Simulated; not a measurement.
Results of a calculation; reference values are marked as such.
All-electron atom: Db+ in [Rn] 5f14 6d1.5 7s2 7d0.5 (fractional occupations, a model configuration). Level of theory: non-relativistic Kohn-Sham, r2SCAN, spin-polarised, spherical densities, point nucleus; open shells are filled with parallel spins first (spin-orbit coupling, left out, can overturn this in heavy ions); meta-GGA in the generalised Kohn-Sham scheme; relativity is left out, which matters for an element this heavy (a radial shooting solver on a logarithmic mesh with Libxc functionals).

X-ray form factor f0, the Fourier transform of the density (f0(0) = 104):

| sin(theta)/lambda (1/angstrom) | f0 (electrons) |
|---|---|
| 0.05 | 102.337 |
| 0.1 | 98.675 |
| 0.15 | 94.251 |
| 0.2 | 89.523 |
| 0.25 | 84.715 |
| 0.3 | 79.960 |
| 0.4 | 71.076 |
| 0.5 | 63.446 |
| 0.6 | 57.048 |
| 0.8 | 47.108 |
| 1 | 40.028 |
| 1.25 | 33.778 |
| 1.5 | 28.898 |
| 2 | 20.869 |

Time and hardware: the run behind this took 0.28 s of wall time on one thread (processor not recorded).
